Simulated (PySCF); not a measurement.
Computed with B3LYP-D3(BJ)/def2-TZVP // BP86-D3(BJ)/def2-SVP run with PySCF. Gas-phase values, no solvent. B3LYP has the VWN-RPA correlation part, as in Gaussian. 

Reference species: [Nb(Cl)4(CH3)] (neutral, multiplicity 1).

- charge on the central atom (Mulliken) = 1.15 e
- LUMO = -4.12 eV
- coordination number = 5
- mean distance from the central atom to its bonded neighbours = 2.284 Å

Changed species: [Nb(Cl)(CH3)4] (4 of 5 Cl replaced by CH3; the reference has 1 of 5 Cl replaced by CH3).

### Question
Predict the effect on the charge on the central atom (Mulliken), LUMO, coordination number and mean distance from the central atom to its bonded neighbours.

### Answer
the charge on the central atom (Mulliken) rises by 0.04 e, to 1.19 e; the LUMO rises by 1.43 eV, to -2.69 eV; the coordination number stays essentially unchanged; the mean distance from the central atom to its bonded neighbours drops by 0.081 Å, to 2.203 Å.
